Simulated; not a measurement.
The numbers below are computed, except where a source is named.
Isoelectronic series with 29 electrons, each ion in its NIST ground configuration. Code: a radial shooting solver on a logarithmic mesh with Libxc functionals. Model: scalar-relativistic Kohn-Sham, BLYP, spin-polarised, spherical densities, finite nucleus; open shells are filled with parallel spins first (spin-orbit coupling, left out, can overturn this in heavy ions); Fermi nuclear charge, rms radius of each element as measured or else 0.836 A^(1/3) + 0.57 fm. Total energies (hartree) and orbital eigenvalues (eV) (* marks an orbital that is empty in some or all of the ions):

[
 {"ion": "Cu", "configuration": "[Ar] 3d10 4s1", "E (hartree)": "-1655.20790", "4s down*": "-4.2669", "3d down": "-4.8794", "4s up": "-4.9240"},
 {"ion": "Rb8+", "configuration": "[Ar] 3d10 4s1", "E (hartree)": "-2963.00840", "4s down*": "-142.2781", "3d down": "-234.6392", "4s up": "-144.2203"},
 {"ion": "Rh16+", "configuration": "[Ar] 3d10 4s1", "E (hartree)": "-4689.27552", "4s down*": "-403.9415", "3d down": "-677.1925", "4s up": "-406.9691"},
 {"ion": "I24+", "configuration": "[Ar] 3d10 4s1", "E (hartree)": "-6848.18359", "4s down*": "-785.3255", "3d down": "-1318.466", "4s up": "-789.4576"},
 {"ion": "Pm32+", "configuration": "[Ar] 3d10 4s1", "E (hartree)": "-9460.2780", "4s down*": "-1290.275", "3d down": "-2157.007", "4s up": "-1295.530"},
 {"ion": "Tm40+", "configuration": "[Ar] 3d10 4s1", "E (hartree)": "-12552.6502", "4s down*": "-1925.397", "3d down": "-3193.378", "4s up": "-1931.786"},
 {"ion": "Ir48+", "configuration": "[Ar] 3d10 4s1", "E (hartree)": "-16160.7954", "4s down*": "-2700.016", "3d down": "-4429.003", "4s up": "-2707.545"},
 {"ion": "At56+", "configuration": "[Ar] 3d10 4s1", "E (hartree)": "-20331.4661", "4s down*": "-3626.886", "3d down": "-5865.861", "4s up": "-3635.554"},
 {"ion": "Np64+", "configuration": "[Ar] 3d10 4s1", "E (hartree)": "-25126.9521", "4s down*": "-4723.457", "3d down": "-7506.367", "4s up": "-4733.256"},
 {"ion": "Md72+", "configuration": "[Ar] 3d10 4s1", "E (hartree)": "-30633.4726", "4s down*": "-6014.185", "3d down": "-9353.290", "4s up": "-6025.100"},
 {"ion": "Mt80+", "configuration": "[Ar] 3d10 4s1", "E (hartree)": "-36972.8343", "4s down*": "-7533.984", "3d down": "-11409.70", "4s up": "-7545.993"}
]

Cost: 11 timed runs behind this took 0.21 to 0.31 s of wall time each (median 0.22 s), on one thread (processor not recorded).
